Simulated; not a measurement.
A set of 12 reactions (hydrogenolysis), with CCSD(T)/CBS values in kJ/mol:

| reaction | ΔE |
| --- | --- |
| `[CH3][Ge]([NH2])([F])[Cl]` + H₂ → `[CH3][GeH]([NH2])[Cl]` + H–F | 51.4 |
| `CB[SiH](F)F` + H₂ → `B[SiH](F)F` + CH₄ | -13.7 |
| `C[Se]CC=N` + H₂ → `C[Se]C` + `C=N` | -31.2 |
| `O=CC([SiH3])=S` + H₂ → `[SiH3]C=S` + `C=O` | -8.6 |
| `N=C1O[SiH]1N` + H₂ → `N=C1O[SiH2]1` + NH₃ | 64.6 |
| `CC(C)C(C)C(C)C` + H₂ → `CC(C)CC(C)C` + CH₄ | -79.9 |
| `CC(C)[SiH2]Cl` + H₂ → `CC(C)[SiH3]` + HCl | 84.8 |
| `BC/N=C/[SeH]` + H₂ → `BCN=C` + H₂Se | -46.5 |
| `BC(B)=C` + H₂ → `BC=C` + BH₃ | 0.9 |
| `CCC[SiH2]O` + H₂ → `CC[SiH2]O` + CH₄ | -69.1 |
| `O[Si]Br` + H₂ → `O[SiH]` + HBr | 140.7 |
| `[CH3][AlH][SnH2][SiH3]` + H₂ → `[CH3][AlH][SnH3]` + SiH₄ | 15.7 |

Computed with an electronic-structure code on PBE0-D4/def2-TZVP structures; ΔE is electronic, products minus reactants. CCSD(T)/CBS adds triple-zeta CCSD(T) − MP2 to the extrapolated MP2 energy (def2 sets, frozen cores). This one scheme is used for every species. DFT in def2-TZVPP. B3LYP here is the variant with VWN-RPA as its local correlation; programs differ in this. Elements past krypton have def2 core potentials. For Br, Ge, Se, Sn outer-core shells are correlated without core-valence functions, which leaves a few kJ/mol of doubt a bond. Scalar relativity is left out up to krypton. One conformer a species, not always the lowest.

Give the mean, mean absolute and largest difference (level minus CCSD(T)/CBS, kJ/mol) for: PBE-D4, r2SCAN-D4, PBE0-D4, ωB97X-V, B2PLYP, B3LYP, HF/def2-TZVPP, MP2/def2-TZVPP, SCS-MP2/def2-TZVPP, CCSD/def2-TZVPP, MP2/def2-QZVPP, SCS-MP2/def2-QZVPP, HF/CBS(def2), MP2/CBS(def2). (Best estimate.)

The calculation gave: 
```tsv
level	mean	mean absolute	largest
PBE-D4	4.5	6.1	13.5
r2SCAN-D4	4.3	5.6	13.0
PBE0-D4	0.5	2.9	5.1
ωB97X-V	-1.7	3.1	-9.2
B2PLYP	-4.7	5.7	-13.9
B3LYP	-9.6	10.4	-24.2
HF/def2-TZVPP	-22.4	23.0	-35.5
MP2/def2-TZVPP	4.6	4.7	9.8
SCS-MP2/def2-TZVPP	-1.7	3.5	-10.0
CCSD/def2-TZVPP	-7.4	7.5	-13.2
MP2/def2-QZVPP	6.1	6.1	10.2
SCS-MP2/def2-QZVPP	-0.4	2.5	-5.8
HF/CBS(def2)	-22.5	23.3	-35.4
MP2/CBS(def2)	7.2	7.2	13.2
```

The largest T1 diagnostic in the set is 0.017, for `N=C1O[SiH2]1` (customary mark 0.02).

CCSD(T)/CBS is a level of theory with its own doubt, and the functionals carry their triple-zeta basis error, so these figures describe this set and don't rank the functionals.

Wall-clock times of runs on species here (2 to 26 atoms): PBE-D4/def2-TZVPP single point (35 runs), 0.1 to 8.5 s each on 2 to 6 threads, plus one NVIDIA H100 GPU for 2 of the runs; wB97X-V/def2-TZVPP single point (35 runs), 0.15 to 21 s each on 2 to 6 threads, plus one NVIDIA H100 GPU for 2 of the runs; PBE0-D4/def2-TZVP relaxation (35 runs), 0.15 s to 1.7 min each on 2 to 6 threads, plus one NVIDIA H100 GPU for 2 of the runs; PBE0-D4/def2-TZVP vibrational analysis (27 runs), 0.15 s to 5 min each on 2 to 4 threads. They ran on various AMD EPYC, Arm Neoverse and Intel Xeon processors (where recorded). Some hosts and some GPUs were shared, and the program was a development build.
